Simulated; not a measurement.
Reactions of `F[CH](F)[GaH2]`.

Program: an electronic-structure code. Geometries: PBE0-D4/def2-TZVP. ΔE: electronic, gas phase. CCSD(T)/CBS is the MP2 limit (def2-TZVPP, def2-QZVPP) plus CCSD(T) − MP2 in def2-TZVPP, frozen cores. This one scheme is used for every species. Double bonds are as drawn, so ΔE can hold a change between cis and trans. Functionals use def2-TZVPP. No spin–orbit coupling; open shells (•) take unrestricted orbitals. For Br, Ga outer-core shells are correlated without core-valence functions, which leaves a few kJ/mol of doubt a bond. Scalar relativity is left out up to krypton. Each species was taken in one conformer, which may not be the lowest.

| reaction | r2SCAN-D4 (kJ/mol) | CCSD(T)/CBS(def2) (kJ/mol) |
| --- | --- | --- |
| `F[CH](F)[GaH2]` + H–F → `[F][GaH2]` + `FCF` | -146 | -137 |
| `F[CH](F)[GaH2]` → `F[CH]F`• + `[GaH2]`• | 268 | 308 |
| `F[CH](F)[GaH2]` + `O/C(Cl)=C/[SiH3]` → `O/C(Cl)=[CH]/[GaH2]` + `FC(F)[SiH3]` | -15 | -17 |
| `F[CH](F)[GaH2]` → `F[CH2][GaH][F]` | -162 | -169 |
| `F[CH](F)[GaH2]` + HBr → `[GaH2][Br]` + `FCF` | -184 | -183 |
| `F[CH](F)[GaH2]` + `C=N` → `C=[N][GaH2]` + `FCF` | -76 | -72 |
| `F[CH](F)[GaH2]` + `C[SiH](N)Cl` → `C[SiH](N)[GaH2]` + `FC(F)Cl` | 123 | 129 |
| `F[CH](F)[GaH2]` + `BO` → `B[O][GaH2]` + `FCF` | -104 | -103 |

Largest T1 diagnostic: 0.017, for `C=[N][GaH2]`.

Wall-clock times of runs on species here: PBE0-D4/def2-TZVP vibrational analysis (17 runs), 1.2 s to 2.8 min each. They ran on 2 to 4 threads of various AMD EPYC, Arm Neoverse and Intel Xeon processors (where recorded), plus one NVIDIA H100 GPU for one of the runs. Some shared hosts and GPUs; development build.
